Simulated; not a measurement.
Cm, 96 electrons, occupied as [Rn] 5f8 7s1 7p1 (not the ground configuration).

All-electron calculation, scalar-relativistic Kohn-Sham, PBE, spin-polarised, spherical densities, finite nucleus; open shells are filled with parallel spins first (spin-orbit coupling, left out, can overturn this in heavy ions); Fermi nuclear charge, rms radius 5.8153 fm. Program: a radial shooting solver on a logarithmic mesh with Libxc functionals.

Energy parts (hartree):
total: -31199.4534
kinetic: 37332.6591
electron-nucleus: -79565.5208
Hartree: 11543.5297
exchange-correlation: -510.1214

Orbitals (lengths in bohr, moments of r in powers of bohr; <r^-3> diverges for s and p1/2):
\begin{tabular}{lrrrrr}
orbital & occ. & eigenvalue (hartree) & <r^4> & <r^-3> & <1/r> \\ \hline
1s up & 1 & -4729.592 & 1.558e-07 & - & 132.6 \\
1s down & 1 & -4729.592 & 1.558e-07 & - & 132.6 \\
2s up & 1 & -899.1040 & 0.00002087 & - & 31.29 \\
2s down & 1 & -899.1032 & 0.00002087 & - & 31.29 \\
2p up & 3 & -735.7982 & 0.00001985 & 57040 & 25.51 \\
2p down & 3 & -735.7974 & 0.00001985 & 57040 & 25.51 \\
3s up & 1 & -230.1343 & 0.0007340 & - & 11.49 \\
3s down & 1 & -230.1098 & 0.0007339 & - & 11.49 \\
3p up & 3 & -185.2406 & 0.0009044 & 14070 & 9.879 \\
3p down & 3 & -185.2148 & 0.0009043 & 14070 & 9.880 \\
3d up & 5 & -148.7009 & 0.0007024 & 1502 & 9.118 \\
3d down & 5 & -148.6807 & 0.0007023 & 1502 & 9.118 \\
4s up & 1 & -60.08736 & 0.01450 & - & 5.029 \\
4s down & 1 & -60.07153 & 0.01450 & - & 5.029 \\
4p up & 3 & -45.43966 & 0.02056 & 3785 & 4.376 \\
4p down & 3 & -45.42655 & 0.02055 & 3784 & 4.376 \\
4d up & 5 & -31.54396 & 0.02550 & 371.4 & 3.952 \\
4d down & 5 & -31.52938 & 0.02547 & 371.3 & 3.952 \\
4f up & 7 & -17.14332 & 0.02743 & 84.53 & 3.613 \\
4f down & 7 & -17.11985 & 0.02734 & 84.52 & 3.613 \\
5s up & 1 & -13.61067 & 0.2485 & - & 2.298 \\
5s down & 1 & -13.53339 & 0.2462 & - & 2.305 \\
5p up & 3 & -8.99843 & 0.4152 & 934.9 & 1.969 \\
5p down & 3 & -8.89733 & 0.4108 & 943.3 & 1.976 \\
5d up & 5 & -4.36944 & 0.8262 & 75.89 & 1.644 \\
5d down & 5 & -4.24666 & 0.8199 & 76.74 & 1.651 \\
5f up & 7 & -0.21168 & 10.66 & 8.058 & 1.062 \\
5f down & 1 & -0.08932 & 15.92 & 7.747 & 1.035 \\
6s up & 1 & -2.02780 & 6.056 & - & 0.9772 \\
6s down & 1 & -1.90700 & 6.300 & - & 0.9673 \\
6p up & 3 & -0.94607 & 16.31 & 143.3 & 0.7594 \\
6p down & 3 & -0.85360 & 17.52 & 136.1 & 0.7455 \\
7s up & 1 & -0.19465 & 444.7 & - & 0.3220 \\
7s down & 0 & -0.14445 & 440.4 & - & 0.3217 \\
7p up & 1 & -0.06954 & 2255 & 8.595 & 0.2154 \\
\end{tabular}

The highest occupied level is 7p up at -1.892 eV. The configuration is held as typed, so some empty levels lie below it. The electron density at the nucleus is 9.65e+06 e/bohr^3 (large components only). The density falls to 0.001 e/bohr^3 at r = 5.30 bohr. The spin density at the nucleus is 182.4 e/bohr^3 (1s 0.6, 2s -2.3, 3s -19.1, 4s 18.5, 5s -72.9, 6s 55.4, 7s 202.2).

The run behind this took 0.39 s on one thread (processor not recorded).
